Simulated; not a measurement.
Trend from Ac4+ to Lr4+: ionisation energy by Delta-SCF between NIST ground configurations, and size. All-electron calculation, Dirac Kohn-Sham, PBE, spin-unpolarised, spherical densities, finite nucleus; open shells fill j = l - 1/2 first; Fermi nuclear charge, rms radius of each element as measured or else 0.836 A^(1/3) + 0.57 fm. Program: a radial shooting solver on a logarithmic mesh with Libxc functionals.

Ac4+: configuration [Hg] 6p5; configuration of the ion [Hg] 6p4; IE (eV) 55.954; NIST (eV) 55; kind theory; outermost 6p3/2; <r> outermost (bohr) 1.93; r at 0.001 e/bohr^3 (bohr) 3.53
Th4+: configuration [Rn]; configuration of the ion [Hg] 6p5; IE (eV) 58.605; NIST (eV) 58; kind theory; outermost 6p3/2; <r> outermost (bohr) 1.86; r at 0.001 e/bohr^3 (bohr) 3.50
Pa4+: configuration [Rn] 5f1; configuration of the ion [Rn]; IE (eV) 45.629; NIST (eV) 44.3; kind theory; outermost 6p3/2; <r> outermost (bohr) 1.82; r at 0.001 e/bohr^3 (bohr) 3.47
U4+: configuration [Rn] 5f2; configuration of the ion [Rn] 5f1; IE (eV) 47.601; NIST (eV) 46; kind theory; outermost 6p3/2; <r> outermost (bohr) 1.79; r at 0.001 e/bohr^3 (bohr) 3.44
Np4+: configuration [Rn] 5f3; configuration of the ion [Rn] 5f2; IE (eV) 49.470; NIST (eV) 48; kind theory; outermost 6p3/2; <r> outermost (bohr) 1.75; r at 0.001 e/bohr^3 (bohr) 3.40
Pu4+: configuration [Rn] 5f4; configuration of the ion [Rn] 5f3; IE (eV) 51.253; NIST (eV) 49; kind theory; outermost 6p3/2; <r> outermost (bohr) 1.72; r at 0.001 e/bohr^3 (bohr) 3.37
Am4+: configuration [Rn] 5f5; configuration of the ion [Rn] 5f4; IE (eV) 52.960; NIST (eV) 50; kind theory; outermost 6p3/2; <r> outermost (bohr) 1.69; r at 0.001 e/bohr^3 (bohr) 3.33
Cm4+: configuration [Rn] 5f6; configuration of the ion [Rn] 5f5; IE (eV) 54.598; NIST (eV) 51; kind theory; outermost 6p3/2; <r> outermost (bohr) 1.66; r at 0.001 e/bohr^3 (bohr) 3.30
Bk4+: configuration [Rn] 5f7; configuration of the ion [Rn] 5f6; IE (eV) 54.501; NIST (eV) 56; kind theory; outermost 6p3/2; <r> outermost (bohr) 1.64; r at 0.001 e/bohr^3 (bohr) 3.27
Cf4+: configuration [Rn] 5f8; configuration of the ion [Rn] 5f7; IE (eV) 55.975; NIST (eV) 52; kind theory; outermost 6p3/2; <r> outermost (bohr) 1.61; r at 0.001 e/bohr^3 (bohr) 3.23
Es4+: configuration [Rn] 5f9; configuration of the ion [Rn] 5f8; IE (eV) 57.395; NIST (eV) 54; kind theory; outermost 6p3/2; <r> outermost (bohr) 1.59; r at 0.001 e/bohr^3 (bohr) 3.20
Fm4+: configuration [Rn] 5f10; configuration of the ion [Rn] 5f9; IE (eV) 58.765; NIST (eV) 55; kind theory; outermost 6p3/2; <r> outermost (bohr) 1.57; r at 0.001 e/bohr^3 (bohr) 3.18
Md4+: configuration [Rn] 5f11; configuration of the ion [Rn] 5f10; IE (eV) 60.089; NIST (eV) 54; kind theory; outermost 6p3/2; <r> outermost (bohr) 1.55; r at 0.001 e/bohr^3 (bohr) 3.15
No4+: configuration [Rn] 5f12; configuration of the ion [Rn] 5f11; IE (eV) 61.368; NIST (eV) 60; kind theory; outermost 6p3/2; <r> outermost (bohr) 1.53; r at 0.001 e/bohr^3 (bohr) 3.12
Lr4+: configuration [Rn] 5f13; configuration of the ion [Rn] 5f12; IE (eV) 62.606; NIST (eV) 56; kind theory; outermost 6p3/2; <r> outermost (bohr) 1.51; r at 0.001 e/bohr^3 (bohr) 3.09

Reference values: NIST Atomic Spectra Database (exp. = measured, semi-emp. = semi-empirical, theory = theoretical value adopted there). Spin polarisation and multiplet splitting are left out, so open shells lie too high by an amount that depends on their filling.

Beside tabulated values, note that spin-unpolarised runs miss the spin-polarisation part of the exchange energy of open shells.

Run times: 30 timed runs behind this needed 0.21 to 0.27 s of wall time each (median 0.25 s), on one thread (processor not recorded).
